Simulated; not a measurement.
Reactions of C2H8OSi (`CC[SiH2]O`).

Calculated with an electronic-structure code (gas phase, PBE0-D4/def2-TZVP geometries, no zero-point term in ΔE). CCSD(T)/CBS adds triple-zeta CCSD(T) − MP2 to the extrapolated MP2 energy (def2 sets, frozen cores). This one scheme is used for every species, atoms too. Functionals use def2-TZVPP. B3LYP here is the variant with VWN-RPA as its local correlation; programs differ in this. No spin–orbit coupling; open shells (•) take unrestricted orbitals. Spin–orbit coupling would lower the free atoms: a little for F. Elements past krypton have def2 core potentials. For As, Br, I outer-core shells are correlated without core-valence functions, so the limit isn't a true one: a few kJ/mol of doubt a bond, and 10 to 20 or more in all where bonds break to atoms. Scalar relativity is left out up to krypton. One conformer a species, not always the lowest.

```json
{"reaction": "`CC[SiH2]O` + F• → `CC[SiH]O`• + H–F", "B3LYP-D4 (kJ/mol)": "-178", "CCSD(T)/CBS(def2) (kJ/mol)": "-183"}
{"reaction": "`CC[SiH2]O` → `[CH2]` (triplet) + `C[SiH2]O`", "B3LYP-D4 (kJ/mol)": "416", "CCSD(T)/CBS(def2) (kJ/mol)": "424"}
{"reaction": "`CC[SiH2]O` + HBr → `CC[SiH2]Br` + H₂O", "B3LYP-D4 (kJ/mol)": "-6", "CCSD(T)/CBS(def2) (kJ/mol)": "-14"}
{"reaction": "`CC[SiH2]O` + `N=C(N)S` → `N=C(S)N[SiH2]O` + ethane", "B3LYP-D4 (kJ/mol)": "-67", "CCSD(T)/CBS(def2) (kJ/mol)": "-66"}
{"reaction": "`CC[SiH2]O` → `CCO[SiH3]`", "B3LYP-D4 (kJ/mol)": "70", "CCSD(T)/CBS(def2) (kJ/mol)": "78"}
{"reaction": "`CC[SiH2]O` → ethanol + `[SiH2]`", "B3LYP-D4 (kJ/mol)": "392", "CCSD(T)/CBS(def2) (kJ/mol)": "402"}
{"reaction": "`CC[SiH2]O` + HI → `CC[SiH2]I` + H₂O", "B3LYP-D4 (kJ/mol)": "3", "CCSD(T)/CBS(def2) (kJ/mol)": "-8"}
{"reaction": "`CC[SiH2]O` → `[CH3]`• + `[CH2][SiH2]O`•", "B3LYP-D4 (kJ/mol)": "368", "CCSD(T)/CBS(def2) (kJ/mol)": "387"}
{"reaction": "`CC[SiH2]O` + `N[AsH]O` → `CN[AsH]O` + `C[SiH2]O`", "B3LYP-D4 (kJ/mol)": "18", "CCSD(T)/CBS(def2) (kJ/mol)": "21"}
{"reaction": "`CC[SiH2]O` + CH₃SH → `CSC[SiH2]O` + CH₄", "B3LYP-D4 (kJ/mol)": "-19", "CCSD(T)/CBS(def2) (kJ/mol)": "-17"}
```

Largest T1 diagnostic: 0.014, for `[SiH2]`.

Wall times of runs on species here (2 to 13 atoms): PBE0-D4/def2-TZVPP single point (23 runs), 0.15 to 4.3 s each on 2 to 4 threads, plus one NVIDIA H100 GPU for one of the runs; B3LYP-D4/def2-TZVPP single point (23 runs), 0.25 to 7 s each on 2 to 4 threads, plus one NVIDIA H100 GPU for one of the runs; PBE0-D4/def2-TZVP relaxation (23 runs), 0.76 to 76 s each on 2 to 4 threads, plus one NVIDIA H100 GPU for one of the runs; PBE0-D4/def2-TZVP vibrational analysis (20 runs), 0.8 s to 3.4 min each on 2 to 4 threads. They ran on various AMD EPYC, Arm Neoverse and Intel Xeon processors (where recorded). Some hosts and some GPUs were shared, and the program was a development build.
